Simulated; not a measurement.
The numbers below are computed, except where a source is named.
All-electron atom: V I in [Ar] 3d3 4s2 (the NIST ground configuration).

Code: a radial shooting solver on a logarithmic mesh with Libxc functionals. Model: non-relativistic Kohn-Sham, r2SCAN, spin-polarised, spherical densities, point nucleus; open shells are filled with parallel spins first; meta-GGA in the generalised Kohn-Sham scheme.

Energy parts (Ry):
part                       energy
total                 -1887.64743
kinetic                1886.00874
electron-nucleus      -4474.56374
Hartree                 791.09948
exchange-correlation    -90.19191

Orbitals (lengths in bohr, moments of r in powers of bohr; <r^-3> diverges for s and p1/2):
orbital,occ.,eigenvalue (Ry),<r^4>,<1/r>,<r^-3>
1s down,1,-392.9377,0.00009337,22.52,-
1s up,1,-392.9359,0.00009338,22.52,-
2s up,1,-44.32858,0.02279,4.750,-
2s down,1,-44.23319,0.02261,4.758,-
2p up,3,-37.28567,0.01784,4.676,301.9
2p down,3,-37.21335,0.01765,4.683,302.9
3s up,1,-5.36727,1.797,1.467,-
3s down,1,-5.09900,1.812,1.463,-
3p up,3,-3.42859,2.627,1.342,35.16
3p down,3,-3.15950,2.688,1.338,34.81
3d up,3,-0.47363,19.04,0.9774,2.617
4s up,1,-0.37634,248.4,0.3953,-
4s down,1,-0.31790,379.6,0.3518,-
3d down,0,-0.22897,49.47,0.9105,2.345
4p up,0,-0.10117,747.0,0.3072,1.770
4p down,0,-0.09651,1149,0.2625,1.075

The highest occupied level is 4s down at -4.325 eV. Spin moment in Bohr magnetons: 3.

Time and hardware: the run behind this took 0.22 s (wall time) on one thread of Intel Xeon Platinum 8488C. The host was shared with other jobs, which can slow a run.
